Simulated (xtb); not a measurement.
CH6O3Si2, SMILES [SiH2](O)[SiH2]OC=O. All values are semi-empirical tight-binding results from xtb (GFN2-xTB unless named), good for trends rather than for accurate numbers. Geometry: GFN2-xTB. The structure was generated by enumeration, and PubChem lists no compound with its InChIKey, so it may never have been made. The values are those of a single conformer.

Optimised geometry:

Bond lengths (Å): O1–C2 1.202, C2–O3 1.293, C2–H7 1.105, O3–Si4 1.702, Si4–Si5 2.314, Si4–H8 1.460, Si4–H9 1.469, Si5–O6 1.618, Si5–H10 1.474, Si5–H11 1.461, O6–H12 0.960. Angles (°): O1–C2–O3 126.1, O1–C2–H7 122.2, O3–C2–H7 111.7, C2–O3–Si4 126.0, O3–Si4–Si5 111.3, O3–Si4–H8 95.4, O3–Si4–H9 101.3, Si5–Si4–H8 118.0, Si5–Si4–H9 118.6, H8–Si4–H9 108.5, Si4–Si5–O6 112.2, Si4–Si5–H10 110.8, Si4–Si5–H11 111.5, O6–Si5–H10 109.7, O6–Si5–H11 102.5, H10–Si5–H11 109.8, Si5–O6–H12 119.7.
Charge 0, spin multiplicity 1.

Computed properties:
The orbital gap is 3.19 eV and the dipole moment is 1.78 D. The zero-point energy is 43.7 kcal/mol. The G − E(el) at 298.15 K (modified RRHO) is 22.4 kcal/mol, the static polarisability (D4 model) is 82.7 bohr³ and the solvation energy, GFN2-xTB/ALPB(water) is -2.4 kcal/mol. The solvation energy, GFN2-xTB/ALPB(octanol) comes out as -4.9 kcal/mol.

Question: Give the atomic charges and the Wiberg bond orders between heavy atoms. (The exact figures need the calculation; the answer reports its results.)

Answer: charges (e) O1 -0.42, C2 0.35, O3 -0.36, Si4 0.46, Si5 0.44, O6 -0.47, H7 0.02, H8 -0.09, H9 -0.07, H10 -0.09, H11 -0.10, H12 0.33. Bond orders O1–C2 1.75, C2–O3 1.25, O3–Si4 0.84, Si4–Si5 0.80, Si5–O6 1.28.
